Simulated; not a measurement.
A nudged elastic band was laid between two geometries of CH7NOSi + H2O (14 atoms, charge 0, multiplicity 1).

Level of theory: RKS PBE-D4/6-31G.

- movable images: 5
- climbing image: yes
- spring: 5.0 eV/Å²
- optimiser: quadratic models (default)
- start path: through a guess of the saddle point
- force threshold: 0.05 eV/Å
- iteration limit: 60
- end points: relaxed

Image 0:

```xyz
14
Properties=species:S:1:pos:R:3
Si -0.999 0.021 -0.374
O 0.738 0.310 -0.088
C 1.544 -0.734 0.544
H -1.730 -0.115 0.940
H -1.374 1.183 -1.248
N -1.302 -1.490 -1.230
H 0.566 1.838 0.743
O 0.013 2.585 1.125
H 2.583 -0.375 0.556
H 1.215 -0.926 1.583
H 1.488 -1.674 -0.034
H -1.602 -2.337 -0.755
H -1.148 -1.603 -2.228
H 0.010 3.317 0.466
```

Image 6:

```xyz
14
Properties=species:S:1:pos:R:3
Si -1.855 0.893 -0.312
O 1.284 0.205 -0.138
C 2.218 -0.546 0.686
H -3.170 0.821 0.428
H -2.021 1.535 -1.680
N -1.212 -0.767 -0.738
H 0.487 -0.372 -0.433
O -0.725 1.643 0.752
H 1.740 -0.964 1.594
H 2.687 -1.371 0.116
H 3.007 0.154 0.997
H -1.419 -1.548 -0.110
H -1.254 -1.048 -1.720
H 0.235 1.364 0.557
```

Question: Which bonds break or form, and what moves?

Answer: Bonds broken: Si1–O2, H7–O8. Bonds formed: Si1–O8, O2–H7. CH7NOSi + H2O becomes CH4O + H5NOSi.

Question: What energy profile does the band end with?

Answer: It converged. The highest image is number 2 of 0 to 6, 0.53 eV above the first end and 0.77 eV above the last; the last end lies 0.25 eV below the first. The profile has 2 maxima (images 2, 4) with wells between them (image 3): this band takes more than one step, which may be the mechanism or a detour left from its start path. A vibrational analysis at the climbing image gives one clearly imaginary mode, 442i cm⁻¹, and a faint second one (31i cm⁻¹) that may be numerical noise or a soft torsion: probably a first-order saddle point. The orbitals stay closed-shell, which can raise the energy where a bond breaks towards radicals; this wasn't checked here. Limits of this set-up: no polarisation functions.

| image | path coordinate (Å) | energy (eV) | Si1–O2 (Å) | H7–O8 (Å) | Si1–O8 (Å) |
| --- | --- | --- | --- | --- | --- |
| 0 | 0.00 | 0.00 | 1.78 | 1.00 | 3.14 |
| 1 | 2.85 | 0.01 | 1.79 | 1.01 | 3.00 |
| 2 | 5.69 | 0.53 | 1.98 | 1.15 | 2.02 |
| 3 | 8.40 | -0.08 | 3.31 | 1.82 | 1.78 |
| 4 | 11.11 | 0.03 | 3.58 | 1.72 | 1.78 |
| 5 | 13.84 | -0.24 | 3.20 | 2.64 | 1.72 |
| 6 | 16.56 | -0.25 | 3.22 | 2.63 | 1.72 |

Question: What is the geometry of the highest image?

Answer: 
```xyz
14
Properties=species:S:1:pos:R:3:forces:R:3
Si -1.039 0.490 -0.369 0.02 -0.01 -0.01
O 0.932 0.375 -0.261 0.00 0.01 0.00
C 1.693 -0.772 0.204 -0.02 0.01 0.00
H -2.394 0.707 0.306 0.00 0.00 0.00
H -1.012 1.274 -1.663 0.00 0.00 0.00
N -1.221 -1.272 -0.507 -0.01 0.01 0.01
H 0.731 1.404 0.522 -0.01 0.00 0.00
O -0.257 1.830 0.918 0.01 0.00 0.00
H 2.427 -0.441 0.959 0.00 0.00 0.00
H 1.030 -1.533 0.651 0.01 0.00 0.00
H 2.238 -1.218 -0.646 0.00 0.00 0.00
H -2.051 -1.725 -0.135 0.00 0.00 0.00
H -0.574 -1.893 -0.986 0.00 0.00 0.00
H -0.503 2.774 1.007 0.00 0.00 0.00
```

The band took 46 iterations and roughly 10 core-minutes.

Run time: 10 min on 1 thread of Intel(R) Xeon(R) Platinum 8488C (Sapphire Rapids) (shared host), peak memory 0.14 GiB.
